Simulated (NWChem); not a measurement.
System: CH₅AlCl₂O; SMILES of its parts O.[CH3][Al]([Cl])[Cl]

```xyz
10

Al    -0.3773     0.1169     0.0000
Cl     0.7817     0.3597    -1.8100
Cl     0.7817     0.3597     1.8100
C     -2.2700     0.5592     0.0000
H     -2.7823     0.1594    -0.8992
H     -2.7823     0.1594     0.8992
H     -2.4123     1.6600     0.0000
O     -0.1238    -1.8811     0.0000
H      0.4567    -2.0175     0.7844
H      0.4567    -2.0175    -0.7844
```
Atoms are numbered in this order, from 1.

Computed with NWChem. Pople sets run with spherical d functions. Structure relaxed at the PBE-D3(BJ)/def2-SVP level. Total energies compare along this basis series because the functional is fixed.

```tsv
level	basis functions	energy (Ha)	highest occupied level (eV)	orbital gap (eV)	dipole (D)	relative time
PBE/STO-3G	42	-1264.2129	-4.36	7.74	4.40	1
PBE/3-21G	67	-1272.2778	-7.11	6.22	4.02	1
PBE/6-31G*	92	-1278.6241	-6.92	5.99	3.62	4
PBE/6-31+G*	112	-1278.6341	-7.11	5.39	3.47	6
PBE/6-311G**	144	-1278.7608	-7.16	5.78	3.67	7
PBE/6-311++G**	169	-1278.7661	-7.16	5.37	3.43	10
PBE/def2-TZVPD	257	-1278.7907	-7.09	5.41	3.25	40
```

Relative times are rough (shared machine, one core).
